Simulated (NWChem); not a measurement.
System: C2H5BFN; SMILES of its parts BF.CC#N

NWChem printed, in part:

```
             Northwest Computational Chemistry Package (NWChem) 7.3.0
             --------------------------------------------------------

 C1  symmetry detected

                             Geometry "geometry" -> ""
                             -------------------------

 Output coordinates in angstroms (scale by  1.889725989 to convert to a.u.)

  No.       Tag          Charge          X              Y              Z
 ---- ---------------- ---------- -------------- -------------- --------------
    1 B                    5.0000     0.62054318    -1.54460954    -0.00039823
    2 H                    1.0000     1.29649842    -1.66019176     1.03285555
    3 H                    1.0000     1.29448590    -1.65754855    -1.03538242
    4 F                    9.0000    -0.58876521    -2.23672109     0.00001539
    5 C                    6.0000    -0.25399826     2.56796321    -0.00039030
    6 C                    6.0000     0.03671024     1.14786252     0.00043637
    7 N                    7.0000     0.27371889     0.00774773     0.00068149
    8 H                    1.0000    -1.35143717     2.72221430     0.02592064
    9 H                    1.0000     0.15019472     3.04520227    -0.91584300
   10 H                    1.0000     0.19412505     3.05467277     0.88925500

 Effective nuclear repulsion energy (a.u.)     145.1057567918

                                 NWChem DFT Module
                                 -----------------

 Summary of "ao basis" -> "ao basis" (spherical)
 ------------------------------------------------------------------------------
       Tag                 Description            Shells   Functions and Types
 ---------------- ------------------------------  ------  ---------------------
 B                          def2-svp                 6       14   3s2p1d
 H                          def2-svp                 3        5   2s1p
 F                          def2-svp                 6       14   3s2p1d
 C                          def2-svp                 6       14   3s2p1d
 N                          def2-svp                 6       14   3s2p1d

            General Information
            -------------------
          SCF calculation type: DFT
          Wavefunction type:  closed shell.
          No. of atoms     :    10
          No. of electrons :    38
           Alpha electrons :    19
            Beta electrons :    19
          Charge           :     0
          Spin multiplicity:     1
          Use of symmetry is: off; symmetry adaption is: off
          Maximum number of iterations: 150
          AO basis - number of functions:    95
                     number of shells:    45
          Convergence on energy requested:  1.00D-06
          Convergence on density requested:  1.00D-05
          Convergence on gradient requested:  5.00D-04

              XC Information
              --------------
                         PBE0 Method XC Functional
                     Hartree-Fock (Exact) Exchange  0.250
          PerdewBurkeErnzerhof Exchange Functional  0.750
            Perdew 1991 LDA Correlation Functional  1.000 local
           PerdewBurkeErnz. Correlation Functional  1.000 non-local

             Grid Information
             ----------------
          Grid used for XC integration:  medium
          Radial quadrature: Mura-Knowles
          Angular quadrature: Lebedev.
          Tag              B.-S. Rad. Rad. Pts. Rad. Cut. Ang. Pts.
          ---              ---------- --------- --------- ---------
          B                   0.85       49          12.0       434
          H                   0.35       45          12.0       434
          F                   0.50       49          13.0       434
          C                   0.70       49          12.0       434
          N                   0.65       49           9.0       434
          Grid pruning is: on
          Number of quadrature shells:   470
          Spatial weights used:  Erf1

      Superposition of Atomic Density Guess
      -------------------------------------

 Sum of atomic energies:        -255.78670373

      Non-variational initial energy
      ------------------------------

 Total energy =    -258.061987
 1-e energy   =    -635.771040
 2-e energy   =     232.603295
 HOMO         =      -0.331715
 LUMO         =       0.025622

     ---------------------------------------------
      Total Density - Mulliken Population Analysis
     ---------------------------------------------

    Atom       Charge   Shell Charges
 -----------   ------   -------------------------------------------------------
    1 B    5     4.73   1.99  0.83  0.20  1.30  0.28  0.12
    2 H    1     1.14   0.74  0.39  0.01
    3 H    1     1.15   0.74  0.39  0.01
    4 F    9     9.47   1.99  1.15  0.75  3.53  2.05  0.00
    5 C    6     6.09   1.99  0.94  0.11  1.99  1.05  0.02
    6 C    6     5.62   1.99  0.98  0.29  1.56  0.75  0.06
    7 N    7     7.24   1.99  1.06  0.41  2.42  1.34  0.02
    8 H    1     0.85   0.64  0.19  0.02
    9 H    1     0.85   0.64  0.19  0.02
   10 H    1     0.85   0.64  0.19  0.02

   convergence    iter        energy       DeltaE   RMS-Dens  Diis-err
 ---------------- ----- ----------------- --------- --------- ---------
 d= 0,ls=0.0,diis     1   -258.0813439864 -4.03D+02  1.73D-02  8.35D-01
 d= 0,ls=0.0,diis     2   -257.8945626070  1.87D-01  1.05D-02  2.82D+00
 d= 0,ls=0.0,diis     3   -258.1946213628 -3.00D-01  2.35D-03  8.30D-02
 d= 0,ls=0.0,diis     4   -258.1994099571 -4.79D-03  1.10D-03  4.00D-02
 d= 0,ls=0.0,diis     5   -258.2032623640 -3.85D-03  1.98D-04  4.85D-04
  Resetting Diis
 d= 0,ls=0.0,diis     6   -258.2033147833 -5.24D-05  4.28D-05  2.61D-05
 d= 0,ls=0.0,diis     7   -258.2033181345 -3.35D-06  1.36D-05  1.04D-06
 d= 0,ls=0.0,diis     8   -258.2033181585 -2.40D-08  6.36D-06  9.06D-07

         Total DFT energy =     -258.203318158549
      One electron energy =     -639.353170751021
           Coulomb energy =      269.790783980503
    Exchange-Corr. energy =      -33.746688179788
 Nuclear repulsion energy =      145.105756791758

 Numeric. integr. density =       38.000003372563

                       DFT Final Molecular Orbital Analysis
                       ------------------------------------

 Vector   17  Occ=2.000000D+00  E=-3.757826D-01
              MO Center=  5.5D-04, -1.2D+00,  9.2D-04, r^2= 3.5D+00
   Bfn.  Coefficient  Atom+Function         Bfn.  Coefficient  Atom+Function
  ----- ------------  ---------------      ----- ------------  ---------------
    29      0.456608   4 F  py               32     -0.301856   4 F  py
    70      0.242353   7 N  px               56     -0.234886   6 C  px
     4     -0.204153   1 B  px               59     -0.139020   6 C  px
    15      0.123840   2 H  s                20      0.123839   3 H  s
    73     -0.123337   7 N  px               81     -0.101002   8 H  s

 Vector   18  Occ=2.000000D+00  E=-3.241280D-01
              MO Center=  3.5D-01, -1.7D+00, -1.6D-04, r^2= 2.1D+00
   Bfn.  Coefficient  Atom+Function         Bfn.  Coefficient  Atom+Function
  ----- ------------  ---------------      ----- ------------  ---------------
    29     -0.327643   4 F  py               28      0.320354   4 F  px
    32      0.241927   4 F  py               69     -0.220987   7 N  s
    31     -0.213732   4 F  px                4     -0.210347   1 B  px
    15      0.210398   2 H  s                20      0.210216   3 H  s
    71     -0.167780   7 N  py                2      0.159853   1 B  s

 Vector   19  Occ=2.000000D+00  E=-2.588567D-01
              MO Center=  6.8D-01, -1.5D+00, -1.4D-03, r^2= 2.6D+00
   Bfn.  Coefficient  Atom+Function         Bfn.  Coefficient  Atom+Function
  ----- ------------  ---------------      ----- ------------  ---------------
    30     -0.339934   4 F  pz                6      0.328930   1 B  pz
    16     -0.291468   2 H  s                21      0.291832   3 H  s
    15     -0.287685   2 H  s                20      0.287889   3 H  s
    33      0.248565   4 F  pz               58      0.169032   6 C  pz
    61      0.132924   6 C  pz               72     -0.047175   7 N  pz

 Vector   20  Occ=0.000000D+00  E=-3.403695D-02
              MO Center=  1.8D-03,  9.3D-01,  5.6D-03, r^2= 2.8D+00
   Bfn.  Coefficient  Atom+Function         Bfn.  Coefficient  Atom+Function
  ----- ------------  ---------------      ----- ------------  ---------------
    59      0.540283   6 C  px               56      0.471588   6 C  px
    82      0.465499   8 H  s                73     -0.448670   7 N  px
    70      0.397964   7 N  px               92     -0.254230  10 H  s
    87     -0.232862   9 H  s                45      0.217478   5 C  px
    81      0.207625   8 H  s                 7     -0.128893   1 B  px

 Vector   21  Occ=0.000000D+00  E=-2.707804D-02
              MO Center=  1.9D-01,  9.4D-01, -5.1D-03, r^2= 3.0D+00
   Bfn.  Coefficient  Atom+Function         Bfn.  Coefficient  Atom+Function
  ----- ------------  ---------------      ----- ------------  ---------------
    61      0.531303   6 C  pz               75     -0.490831   7 N  pz
    58      0.463061   6 C  pz               87      0.436134   9 H  s
    72      0.424953   7 N  pz               92     -0.422453  10 H  s
    47      0.239031   5 C  pz               16      0.218226   2 H  s
    21     -0.218065   3 H  s                86      0.183342   9 H  s

 Vector   22  Occ=0.000000D+00  E= 2.761368D-02
              MO Center= -2.9D-01,  2.7D+00,  9.8D-04, r^2= 4.7D+00
   Bfn.  Coefficient  Atom+Function         Bfn.  Coefficient  Atom+Function
  ----- ------------  ---------------      ----- ------------  ---------------
    41      2.410356   5 C  s                82     -1.068303   8 H  s
    87     -1.065573   9 H  s                92     -1.067314  10 H  s
    55     -0.995805   6 C  s                69      0.677158   7 N  s
    40      0.303391   5 C  s                46      0.231882   5 C  py
     3     -0.223322   1 B  s                74      0.173051   7 N  py

     ---------------------------------------------
      Total Density - Mulliken Population Analysis
     ---------------------------------------------

    Atom       Charge   Shell Charges
 -----------   ------   -------------------------------------------------------
    1 B    5     4.87   1.99  0.74  0.12  1.60  0.29  0.14
    2 H    1     1.13   0.73  0.38  0.01
    3 H    1     1.13   0.73  0.38  0.01
    4 F    9     9.24   1.99  1.12  0.76  3.35  2.00  0.00
    5 C    6     6.01   1.99  0.90  0.05  2.13  0.92  0.03
    6 C    6     6.15   1.99  0.97  0.24  2.01  0.89  0.05
    7 N    7     6.85   1.99  1.06  0.40  2.33  1.04  0.03
    8 H    1     0.88   0.71  0.14  0.02
    9 H    1     0.88   0.71  0.14  0.02
   10 H    1     0.88   0.71  0.14  0.02

     -------------------------------------------
      Total Density - Lowdin Population Analysis
     -------------------------------------------

    Atom       Charge   Shell Charges
 -----------   ------   -------------------------------------------------------
    1 B    5     5.28   1.96  0.49  0.28  1.47  0.72  0.36
    2 H    1     1.06   0.65  0.39  0.03
    3 H    1     1.06   0.65  0.39  0.03
    4 F    9     9.09   1.98  0.99  0.73  3.21  2.17  0.01
    5 C    6     6.07   1.96  0.57  0.30  1.90  1.26  0.07
    6 C    6     5.88   1.97  0.64  0.29  1.83  1.04  0.12
    7 N    7     6.80   1.97  0.79  0.43  2.13  1.44  0.05
    8 H    1     0.91   0.61  0.24  0.07
    9 H    1     0.92   0.61  0.24  0.07
   10 H    1     0.92   0.61  0.24  0.07

     Multipole analysis of the density
     ---------------------------------

     L   x y z        total         alpha         beta         nuclear
     -   - - -        -----         -----         ----         -------
     0   0 0 0     -0.000000    -19.000000    -19.000000     38.000000

     1   1 0 0     -0.322411     -0.161205     -0.161205      0.000000
     1   0 1 0      3.251824      1.625912      1.625912      0.000000
     1   0 0 1      0.000874      0.000437      0.000437     -0.000000

     2   2 0 0    -23.346288    -31.685438    -31.685438     40.024587
     2   1 1 0     -0.704290      5.920208      5.920208    -12.544706
     2   1 0 1      0.000235      0.000958      0.000958     -0.001682
     2   0 2 0    -19.878749   -252.676011   -252.676011    485.473273
     2   0 1 1      0.000732      0.001669      0.001669     -0.002606
     2   0 0 2    -22.501442    -17.980442    -17.980442     13.459442
```

Level: PBE0/def2-SVP. Structure relaxed at the PBE-D3(BJ)/def2-SVP level.

### Question
Which NWChem input produces such a log?

### Answer
Several could match; the one computed here: the input that was run:
```
start job
memory heap 200 mb stack 900 mb global 1100 mb
geometry units angstroms noautoz
  B      0.778728    -1.530702    -0.043954
  H      1.394909    -1.628274     1.027815
  H      1.527549    -1.498085    -1.032058
  F     -0.333248    -2.361116    -0.167919
  C     -0.595279     2.439907     0.112399
  C     -0.132045     1.067428     0.058420
  N      0.243466    -0.033996     0.014928
  H     -1.702727     2.459930     0.067501
  H     -0.194269     3.017698    -0.744649
  H     -0.269728     2.920785     1.056826
end
basis spherical
  * library def2-svp
end
dft
  xc pbe0
  iterations 150
  mulliken
end
task dft energy
```
